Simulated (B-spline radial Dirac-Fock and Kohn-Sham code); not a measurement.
# Relativistic shifts of the levels of Am²³⁺

System: Am²³⁺, [Xe] 4f14 5d4.

Both columns are ΔSCF binding energies of the configuration average from a radial atomic solver: non-relativistic Hartree-Fock with a point nucleus, and Dirac-Fock with a finite nucleus and the Coulomb interaction alone, averaged over the two j levels with weights 2j+1.

```
shell  Hartree-Fock (eV)  Dirac-Fock (eV)  shift (eV)  shift (%)
   1s           108568.4         126371.2   +17802.77     +16.40
   2s            19558.5          24504.8    +4946.38     +25.29
   2p            18935.3          20647.7    +1712.43      +9.04
   3s             5449.5           6733.0    +1283.58     +23.55
   3p             5143.9           5639.9     +496.08      +9.64
   3d             4579.1           4552.1      -26.99      -0.59
   4s             1828.4           2187.3     +358.83     +19.63
   4p             1684.3           1819.0     +134.75      +8.00
   4d             1416.6           1408.2       -8.41      -0.59
   4f             1045.7           1005.4      -40.24      -3.85
   5s              784.1            887.6     +103.46     +13.19
   5p              718.7            756.1      +37.41      +5.20
   5d              610.5            607.8       -2.66      -0.44
```

Relativity binds 1s, 2s, 2p, 3s, 3p, 4s, 4p, 5s, 5p more strongly, among those listed most of all 2s in relative terms, and 3d, 4d, 4f, 5d more weakly, because the contracted s and p shells screen the nucleus better.

Values without a named source are computed, but for edge energies of neutral atoms, which are taken from tables.
